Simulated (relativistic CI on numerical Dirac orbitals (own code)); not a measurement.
## Line list: Forbidden lines, Th LV

Computed by Dirac-Coulomb-Breit CI, separate exchange-only KLI orbitals for each configuration, model QED, unscaled Slater integrals (own radial code, finite nucleus).

Configurations in the expansion (outside the closed core [Ar] 3d10): 4s2 4p6, 4s2 4p5 4d, 4s2 4p5 4f, 4s 4p6 4d, 4s 4p6 4f, 4p6 4d 4f, 4s2 4p5 5s, 4p6 4d2, 4p5 4d3, 4p5 4d2 4f, 4p5 4d2 5s, 4p6 4f2, 4p5 4d 4f2, 4p5 4f3, 4p5 4f2 5s. Double excitations out of closed p, d and f shells are left out; levels of such configurations are missing from the list, as are those of other unlisted configurations, and high levels can miss mixing partners.

```tsv
λ vac (nm)	Lower	Upper	Type	A (s⁻¹)	gf	Branching (%)
1.2927	4s2 4p5 4d 3P°_0 [2]	4s2 4p5 5s 3P°_2 [34]	E2	6.93e+08	8.68e-05	4.5
1.2997	4s2 4p5 4d 3F°_2 [10]	4s2 4p5 5s 3P°_0 [45]	E2	6.75e+09	1.71e-04	42.7
1.3028	4s2 4p5 4d 3P°_1 [3]	4s2 4p5 5s 3P°_2 [34]	E2	1.98e+09	2.52e-04	12.8
1.3065	4s2 4p5 4d 3F°_3 [4]	4s2 4p5 5s 3P°_2 [34]	E2	1.96e+09	2.50e-04	12.7
1.3093	4s2 4p5 4d 3D°_2 [5]	4s2 4p5 5s 3P°_2 [34]	E2	2.40e+09	3.08e-04	15.5
1.3788	4s2 4p5 4d 3F°_4 [6]	4s2 4p5 5s 3P°_2 [34]	E2	5.33e+09	7.60e-04	34.5
1.3805	4s2 4p5 4d 3P°_2 [16]	4s2 4p5 5s 3P°_0 [45]	E2	8.82e+09	2.52e-04	55.8
1.3841	4s2 4p5 4d 1D°_2 [7]	4s2 4p5 5s 3P°_2 [34]	E2	7.76e+08	1.11e-04	5.0
1.3953	4s2 4p5 4d 3D°_3 [8]	4s2 4p5 5s 3P°_2 [34]	E2	2.26e+09	3.30e-04	14.6
1.7460	4s 4p6 4d 3D_1 [22]	4p6 4d2 3P_1 [41]	E2	1.32e+09	1.82e-04	n/a
1.7501	4s 4p6 4d 3D_3 [24]	4p6 4d2 3F_4 [42]	E2	1.78e+09	7.34e-04	n/a
1.7510	4s 4p6 4d 3D_1 [22]	4p6 4d2 3P_2 [39]	E2	9.18e+08	2.11e-04	n/a
1.7547	4s 4p6 4d 3D_2 [23]	4p6 4d2 1G_4 [40]	E2	1.18e+09	4.90e-04	n/a
1.7651	4s 4p6 4d 3D_1 [22]	4p6 4d2 3F_3 [38]	E2	5.57e+08	1.82e-04	n/a
1.7664	4s 4p6 4d 1D_2 [25]	4p6 4d2 1D_2 [43]	E2	2.27e+09	5.30e-04	n/a
1.7738	4s 4p6 4d 3D_2 [23]	4p6 4d2 3F_3 [38]	E2	9.63e+08	3.18e-04	n/a
1.7782	4s 4p6 4d 1D_2 [25]	4p6 4d2 3F_4 [42]	E2	1.05e+09	4.48e-04	n/a
1.8824	4s 4p6 4d 3D_3 [24]	4p6 4d2 1G_4 [40]	E2	4.39e+08	2.10e-04	n/a
1.9149	4s 4p6 4d 1D_2 [25]	4p6 4d2 1G_4 [40]	E2	6.61e+08	3.27e-04	n/a
1.9189	4s 4p6 4d 3D_2 [23]	4p6 4d2 3F_2 [36]	E2	1.20e+09	3.31e-04	n/a
```

Terms are leading LS components. Brackets give the number of a level in order of energy, since labels repeat. The list gives strong lines, with weight on those to low levels, among the lowest 200 of 1757 levels, so that lines to higher ones, which can be the strongest, are missing. Levels whose partners in the same complex of configurations lie outside the list can be far off, and so can their lines. Rates are taken at the computed energies, electric ones in the length gauge.

At this charge energies of transitions that change n are usually good to better than 1 %, and those within a shell (Δn = 0) to a few per cent.

Problem. From the table, what is the radiative lifetime of 4s2 4p5 5s 3P°_2?

Solution. The listed rates from this level add up to about 1.54e+10 s⁻¹, 100 % of its decay; with all channels τ = 6.48e-11 s.

LS names give the leading component of a level, which can be under half, so a name can repeat, a term be missing and a line seem to break the LS rules.

The run behind this took 1.6 s of wall time on one thread of Intel Xeon Platinum 8488C (Sapphire Rapids). The host was shared, so the time is rough.
